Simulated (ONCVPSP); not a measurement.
**How hard is this chromium (Cr) ONCV potential?**

ONCVPSP 4.0.1 input, shortened (lines: element, Z, core and valence counts, functional; n l f; lmax; l rc ep ncon nbas qcut; lloc lpopt rc5 dvloc0; l nproj debl; icmod fcfact rcfact), Wu-Cohen, scalar-relativistic:

```
  Cr 24.00    5    2  -118130      upf
    1    0    2.00
    2    0    2.00
    2    1    6.00
    3    0    2.00
    3    1    6.00
    3    2    5.50
    4    0    0.50
    2
    0    2.75    0.00    4    7    2.50
    1    2.65    0.05    4    8    3.50
    2    1.10    0.00    4    9    9.80
    4    5    0.75    0.00
    0    2    2.60
    1    2    3.30
    2    1    3.60
    1    0.70    0.00
```

For each optimised wave give the share of its norm inside rc, the residual kinetic energy above qcut (Ha) and the cutoffs (Ha) for errors of 10, 1, 0.1 and 0.01 mHa per electron.

| wave | norm inside rc | residual KE | 10 mHa | 1 mHa | 0.1 mHa | 0.01 mHa |
| --- | --- | --- | --- | --- | --- | --- |
| 4s | 0.333 | 6.7e-04 | 1.5 | 2.9 | 11.1 | 15.6 |
| s projector 2 | 0.153 | 2.0e-01 | 8.8 | 19.8 | 23.2 | 28.1 |
| p projector 1 | 0.235 | 4.7e-06 | 0.8 | 2.4 | 3.9 | 5.5 |
| p projector 2 | 0.166 | 2.2e-02 | 6.9 | 11.4 | 30.8 | 36.8 |
| 3d | 0.396 | 2.6e-03 | 41.7 | 80.5 | 254.4 | not reached |

The occupied waves need 80 Ha and 254 Ha for 1 and 0.1 mHa. Note: ghosts flagged at negative energy: s at -136.9 eV; GHOST(+) flagged for p at 6.8 eV, s at 103.1 eV. A true bound ghost makes a file unfit for plane-wave use. 2 of 4 tests not solved or not reliable.

The ONCVPSP run behind this took 2.6 s of wall time on one thread (processor not recorded). Launch command: `oncvpsp.x < Cr.dat > Cr.out`.
